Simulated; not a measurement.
Reactions of `CO[SiH](C)S`.

Gas-phase electronic energies from the program, PBE0-D4/def2-TZVP geometries. CBS: MP2 limit from def2 TZ/QZ plus the TZ coupled-cluster correction, frozen cores. This one scheme is used for every species. Each species was taken in one conformer, which may not be the lowest.

Task: Order these by ΔE at CCSD(T)/CBS, lowest first. (An estimate is asked.)
A. `CO[SiH](C)S` + H₂O → `CO[SiH](O)S` + CH₄
B. `CO[SiH](C)S` + `C#CCC` → `C#C[SiH](C)OC` + `CCS`
C. `CO[SiH](C)S` + HCl → `CO[SiH](C)Cl` + H₂S
D. `CO[SiH](C)S` → `CO[Si]C` + H₂S
E. `CO[SiH](C)S` + NH₃ → `CO[SiH](C)N` + H₂S
F. `CO[SiH](C)S` → CH₃OH + `C[Si]S`
G. `CO[SiH](C)S` + `NCCS` → `C[SiH](S)CS` + `COCN`

Result: A (-24.8 kcal/mol), C (-10.3 kcal/mol), E (+2.0 kcal/mol), B (+12.9 kcal/mol), G (+28.9 kcal/mol), D (+61.3 kcal/mol), F (+65.8 kcal/mol).

Largest T1 diagnostic: 0.014, for `C[Si]S`.

Wall times of runs on species here: PBE0-D4/def2-TZVP vibrational analysis (13 runs), 0.8 s to 2.7 min each. They ran on 2 to 4 threads of various AMD EPYC, Arm Neoverse and Intel Xeon processors (where recorded), plus one NVIDIA H100 GPU for one of the runs. Some shared hosts and GPUs; development build.
